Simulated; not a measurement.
Input: A basis named .json is the Basis Set Exchange file of that set.

Input:
```yaml
crystal:
  periodic: [false, false, false]
  atoms:
    - {symbol: W, position_ang: [-0.06392434, -0.10995229, -0.08652031]}
    - {symbol: O, position_ang: [1.63317091, 0.01788959, -0.38614974]}
    - {symbol: O, position_ang: [-0.27318225, -0.43492179, 1.59777763]}
    - {symbol: O, position_ang: [-0.76868855, 1.43409090, -0.41131505]}
basis:
  gaussian:
    orbitals: def2-TZVPPD.json
    fitting: {mean_field: def2-universal-jkfit, correlation: def2-TZVPPD-RIFIT.json}
magnetization: {spin_polarized: true, initial_magnetization: 2}
correlation: {method: mp2, electrons: outside_noble_gas}
```

Problem. Predict the final energy of this triplet state of WO3 (an excited state: the molecule's ground state is a closed-shell singlet).

Solution. -291.96937 Eh (RI-MP2/def2-TZVPPD). The basis has 179 functions.

The determinant is spin-contaminated: <S^2> is 2.26 against 2.00 for a pure state.
